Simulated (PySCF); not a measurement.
## Spin states and ions at one geometry of [Th(CN)]3+

PySCF 2.14.0, RKS PBE, Th Stuttgart RSC 1997 with ECP60, C def2-SVP, N def2-SVP; non-relativistic Hamiltonian with scalar-relativistic core potentials where named; density fitting; no spin-orbit coupling; singlets restricted, open shells unrestricted. The geometry is relaxed for charge +3, singlet, vacuum:

```xyz
3

Th    0.0000    0.0000   -0.1478
C     0.0000    0.0000    2.0423
N     0.0000    0.0000    3.2557
```

Energies count from the relaxed state; an electron taken off or put on is at rest in vacuum. Charges and spins are Mulliken's.

Q: Order these states by energy, lowest first.
A. charge +2, doublet, vacuum
B. charge +4, doublet, vacuum
C. charge +3, singlet, vacuum
D. charge +3, triplet, vacuum

A: A (-18.89 eV), C (0.00 eV), D (2.42 eV), B (28.43 eV).

Q: How do charge and spin on the first atom follow?

A: 
```
                     state  spin squared  charge on Th1 (e)  spin on Th1 (e)  dipole about the centre of mass (D)
charge +3, singlet, vacuum          0.00               2.71             0.00                                 1.70
charge +3, triplet, vacuum          2.03               2.55             0.87                                 1.97
charge +4, doublet, vacuum          0.82               3.19            -0.04                                 6.54
charge +2, doublet, vacuum          0.75               2.02             1.02                                 3.81
```

With an electron taken off (doublet) the charges change, summed by element, by Th +0.48 e, C +0.14 e, N +0.37 e. The vertical ionisation energy is 28.43 eV, against −ε(HOMO) = 24.47 eV of the relaxed state. The level lies 4.0 eV too high, as is usual for semilocal functionals and global hybrids, which keep a self-interaction error.

With an electron put on (doublet) the charges change, summed by element, by Th -0.69 e, C -0.12 e, N -0.19 e. The vertical electron affinity is 18.89 eV, against −ε(LUMO) = 23.42 eV of the relaxed state.

Open shells may have lower solutions than those found.

Run times: 5 timed runs behind this (inputs of 3 atoms) took 4.9 to 32 s of wall time each (median 12 s), on 2 threads of Arm Neoverse V1. The hosts were shared with other jobs, which can slow a run.
